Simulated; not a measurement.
Gas-phase electronic energies from the program, PBE0-D4/def2-TZVP geometries. CBS: MP2 limit from def2 TZ/QZ plus the TZ coupled-cluster correction, frozen cores. DFT in def2-TZVPP. For Br, Ga outer-core shells are correlated without core-valence functions, which leaves a few kJ/mol of doubt a bond. Scalar relativity is left out up to krypton.

Reaction (formal exchange of groups at a Ga–Cl bond): `[Cl][Ga]([Cl])[Br]` + `CC(C)=CBr` → `[Cl][Ga]([Br])[Br]` + `CC(C)=CCl`

`[Cl][Ga]([Cl])[Br]`:

```xyz
4

Cl   -0.531   -0.191   -2.053
Ga    0.011   -0.021   -0.016
Cl    1.346   -1.433    0.818
Br   -0.826    1.645    1.251
```

`CC(C)=CBr`:

Cartesian coordinates in Å:
```
C -0.651 0.786 0.940
C -0.037 -0.159 -0.035
C 1.101 0.379 -0.846
C -0.425 -1.414 -0.226
Br -1.833 -2.266 0.695
H -1.031 1.672 0.420
H -1.468 0.333 1.497
H 0.104 1.139 1.651
H 0.781 1.251 -1.425
H 1.501 -0.364 -1.537
H 1.913 0.714 -0.192
H 0.045 -2.072 -0.944
```

`[Cl][Ga]([Br])[Br]`:

Cartesian coordinates in Å:
```
Cl 1.295 -0.598 1.603
Ga 0.017 -0.008 0.021
Br -0.336 2.188 -0.368
Br -0.976 -1.582 -1.257
```

`CC(C)=CCl`:

Z-matrix (Å, degrees):
```
C
C 1 1.490
H 1 1.095 2 110.3
H 1 1.095 2 110.3 3 117.5
H 1 1.089 2 112.3 3 -121.2
C 2 1.496 1 116.4 3 -58.7
C 2 1.328 1 124.4 3 121.3
H 6 1.091 2 112.1 1 -180.0
H 6 1.095 2 110.6 1 -59.0
H 6 1.095 2 110.6 1 59.0
Cl 7 1.726 2 124.8 1 -0.0
H 7 1.082 2 122.6 1 180.0
```

```tsv
level	ΔE (kJ/mol)
r2SCAN-D4	-8.2
PBE0-D4	-9.8
ωB97M-V	-7.4
HF/def2-TZVPP	-8.9
CCSD/def2-TZVPP	-4.5
MP2/def2-QZVPP	-4.5
HF/CBS(def2)	-8.8
MP2/CBS(def2)	-5.4
```

Question: What does CCSD(T)/CBS give? (Best estimate.)

Answer: the program gave: -6.1 kJ/mol. The listed levels differ from it by -2.1, -3.7, -1.3, -2.8, 1.6, 1.6, -2.7, 0.7 kJ/mol.

Largest T1 diagnostic among the species: 0.010.

In def2-TZVPP, CCSD(T) changes the Hartree–Fock value by +4.8 kJ/mol (the triples alone add +0.4 kJ/mol) and MP2 changes it by +5.5 kJ/mol.

CCSD(T)/CBS has its own doubt, a few kJ/mol and more with outer-core shells, so smaller differences from it don't rank the levels.

Wall times of runs on species here (4 to 12 atoms): PBE0-D4/def2-TZVPP single point (4 runs), 3.1 to 8 s each on 2 to 4 threads; B97M-V/def2-TZVPP single point (3 runs), 8 to 20 s each on 2 to 4 threads; PBE0-D4/def2-TZVP relaxation (4 runs), 23 to 56 s each on 2 to 4 threads, plus one NVIDIA H100 GPU for one of the runs; PBE0-D4/def2-TZVP vibrational analysis (3 runs), 18 s to 7.5 min each on 2 to 4 threads, plus one NVIDIA H100 GPU for one of the runs. They ran on various AMD EPYC, Arm Neoverse and Intel Xeon processors (where recorded). Some hosts and some GPUs were shared with other jobs. The program was a development build.
